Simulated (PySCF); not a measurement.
## Steps of a relaxation of [Yb(HCS2)]2+

[Yb(HCS2)]2+ (singlet in the valence; each metal's 4f electrons, 13 of them, lie in its core potential, out of spins and levels). PySCF 2.14.0, RKS r2SCAN, Yb lcecp-1-SVP with ECP59, S def2-SVP, C def2-SVP, H def2-SVP; non-relativistic Hamiltonian with scalar-relativistic core potentials where named; density fitting; no spin-orbit coupling. Origin of the start: template. Columns: position (Å) and force (eV/Å). Energies are counted from the last step; some of the 6 steps are shown. Forces carry noise of the integration grid, about 0.01 to 0.03 eV/Å.

Run from Python with OMP_NUM_THREADS=2. Where DIIS fails, smearing, a level shift and second-order steps follow.
It took 21 s on 2 threads of Arm Neoverse V1, on a shared host, from the converged density of the start.

```xyz
5
step 0  E = 0.715 eV
Yb    0.0000    0.0000   -0.7750     0.00    0.00    2.72
S     1.4750    0.0000    1.6021     0.40    0.00   -1.16
S    -1.4750    0.0000    1.6021    -0.40    0.00   -1.16
C     0.0000    0.0000    2.4021     0.00    0.00   -1.03
H     0.0000    0.0000    3.4922     0.00    0.00    0.62
```

```xyz
5
step 2  E = 0.049 eV
Yb    0.0000    0.0000   -0.4538     0.00    0.00    0.03
S     1.5324    0.0000    1.5211     0.17    0.00    0.45
S    -1.5324    0.0000    1.5211    -0.17    0.00    0.45
C     0.0000    0.0000    2.3034     0.00    0.00   -0.34
H     0.0000    0.0000    3.4318     0.00    0.00   -0.59
```

```xyz
5
step 3  E = 0.015 eV
Yb    0.0000    0.0000   -0.4217     0.00    0.00   -0.03
S     1.5486    0.0000    1.5335     0.07    0.00    0.29
S    -1.5486    0.0000    1.5335    -0.07    0.00    0.29
C     0.0000    0.0000    2.2802     0.00    0.00   -0.28
H     0.0000    0.0000    3.3981     0.00    0.00   -0.26
```

Task: Where does the relaxation end?

Result: It converges at step 5 in C2v:
```xyz
5
step 5  E = 0
Yb    0.0000    0.0000   -0.3928
S     1.5649    0.0000    1.5510
S    -1.5649    0.0000    1.5510
C     0.0000    0.0000    2.2523
H     0.0000    0.0000    3.3623
```

Task: How did the contacts change?

Result: 
```csv
contact,start (Å),end (Å)
Yb1–S2 (HCS2),2.798,2.495
```


No frequency check is given that shows the relaxed geometry to be a minimum. An lcecp potential fixes the number of 4f electrons, so in runs with it no electron can move into or out of that shell.
